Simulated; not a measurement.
Results at the PBE0-D4/def2-TZVP geometry: LUMO energy (ωB97M-V/def2-TZVPP) 0.84 eV; HOMO–LUMO gap (PBE/def2-TZVPP) 3.75 eV; HOMO energy (ωB97M-V/def2-TZVPP) -9.83 eV.

Each molecule was computed in one conformer, which needn't be the lowest.

Problem. Which molecule gave them?
A. `C=N[SiH2][SiH2]O`
B. `N=C([SiH3])O[SiH3]`
C. `C[CH]1[AlH][SiH2]1`
D. `NC1CC1=O`

Solution. A. The others give `N=C([SiH3])O[SiH3]`: 1.53, 4.91, -10.26; `C[CH]1[AlH][SiH2]1`: -0.08, 2.58, -7.98; `NC1CC1=O`: 1.20, 2.79, -8.68.

Wall times of runs on species here: PBE0-D4/def2-TZVP vibrational analysis (3 runs), 2.9 to 3.7 min each. They ran on 2 to 4 threads of Arm Neoverse V1. Shared hosts; development build.
